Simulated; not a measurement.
Reactions of CH$_{5}$B$_{2}$F (`BB(C)F`).

Gas-phase electronic energies from the program, PBE0-D4/def2-TZVP geometries. CCSD(T)/CBS adds triple-zeta CCSD(T) − MP2 to the extrapolated MP2 energy (def2 sets, frozen cores). This one scheme is used for every species. DFT in def2-TZVPP. For Se outer-core shells are correlated without core-valence functions, which leaves a few kJ/mol of doubt a bond. Scalar relativity is left out up to krypton. Each species was taken in one conformer, which may not be the lowest. Close contacts that the SMILES don't draw, and that count in the energies: O···B 1.68 Å in `BCO`.

```json
{"reaction": "`BB(C)F` + `BN(C)C` → `BN(C)B(C)F` + `BC`", "ωB97M-V (kJ/mol)": "-189", "PBE0-D4 (kJ/mol)": "-181", "PBE-D4 (kJ/mol)": "-173"}
{"reaction": "`BB(C)F` + `[OH][AlH][CH2]S` → `B[O][AlH][CH2]S` + `CBF`", "ωB97M-V (kJ/mol)": "-169", "PBE0-D4 (kJ/mol)": "-161", "PBE-D4 (kJ/mol)": "-158"}
{"reaction": "`BB(C)F` + `CC[SeH]` → `B[Se]CC` + `CBF`", "ωB97M-V (kJ/mol)": "-124", "PBE0-D4 (kJ/mol)": "-125", "PBE-D4 (kJ/mol)": "-128"}
{"reaction": "`BB(C)F` + `BCO` → `BCB(B)F` + CH₃OH", "ωB97M-V (kJ/mol)": "-8", "PBE0-D4 (kJ/mol)": "-10", "PBE-D4 (kJ/mol)": "-5"}
{"reaction": "`BB(C)F` + CH₃OH → `COB(C)F` + BH₃", "ωB97M-V (kJ/mol)": "-168", "PBE0-D4 (kJ/mol)": "-157", "PBE-D4 (kJ/mol)": "-151"}
```

Give the CCSD(T)/CBS values in the same order. (Best estimate.)

Computed: -186, -166, -130, -14, -166 kJ/mol.

Largest T1 diagnostic: 0.013, for `BCB(B)F`.

Wall times of runs on species here (4 to 14 atoms): PBE-D4/def2-TZVPP single point (14 runs), 0.65 to 6.5 s each; B97M-V/def2-TZVPP single point (12 runs), 1.1 to 20 s each; PBE0-D4/def2-TZVP relaxation (14 runs), 2 s to 1.9 min each; CCSD(T)/def2-TZVPP single point (14 runs), 0.85 s to 19 min each. They ran on 2 to 4 threads of various AMD EPYC and Arm Neoverse processors (where recorded). Some hosts were shared, and the program was a development build.
